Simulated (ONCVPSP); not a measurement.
# U (Z = 92): ONCV pseudisation with PBE, scalar-relativistic reference atom.

```json
{
 "Element": "uranium",
 "Generator": "ONCVPSP 4.0.1",
 "Type": "optimised norm-conserving Vanderbilt (ONCV)",
 "Functional": "PBE",
 "Relativity": "scalar-relativistic",
 "Frozen core": "[Xe] 4f14 5d10",
 "Valence charge": "14",
 "Reference configuration": "5f3 6s2 6p6 6d1 7s1 (charge +1)",
 "Partial waves": "6s+7s: rc 2.25 bohr, ncon 4, nbas 9, qcut 6.2 1/bohr, 2 projectors; 6p: rc 1.95 bohr, ncon 5, nbas 9, qcut 4.8 1/bohr, 2 projectors, debl 1.5 Ha; 6d: rc 3.45 bohr, ncon 3, nbas 7, qcut 5.4 1/bohr, 2 projectors, debl 2.2 Ha; 5f: rc 1.35 bohr, ncon 5, nbas 8, qcut 7.8 1/bohr, 2 projectors, debl 1.3 Ha",
 "Local potential": "polynomial inside 1.35 bohr (lpopt 5, dvloc0 6 Ha)",
 "Core correction": "Teter function, fcfact 3.25, rcfact 1.45"
}
```

All-electron outer shells of the reference configuration (PBE, scalar-relativistic, ld1.x):

```tsv
shell	level (eV)	outermost node (bohr)	outermost maximum (bohr)
5d	-105.03	0.43	0.80
6s	-53.94	0.78	1.35
6p	-29.31	0.89	1.61
5f	-9.38	0.44	1.05
7s	-9.29	1.74	3.33
6d	-7.87	1.07	2.35
```

Problem. Does the generator finish with these settings?

Solution. Yes, a potential is produced and its reference levels are reproduced.

Problem. Estimate the cutoffs (Ha) at which the residual kinetic energy of the hardest occupied pseudo-wave falls to 1 and 0.1 mHa per electron.

Solution. 128 Ha and 145 Ha.

Problem. What does a ghost test show?

Solution. No bound ghost flagged; GHOST(+) flagged for s at 16.8 eV, p at 127.1 eV.

Problem. Which valence shell sets the plane-wave cutoff?

Solution. 5f: 128 Ha for 1 mHa per electron, against 19 Ha for 6p.

Its largest configuration-test error is -22 meV (5f3 6s2 6p6 6d0 7s0). 1 of 4 tests not solved or not reliable.

The ONCVPSP run behind this took 5.6 s on one thread (processor not recorded).
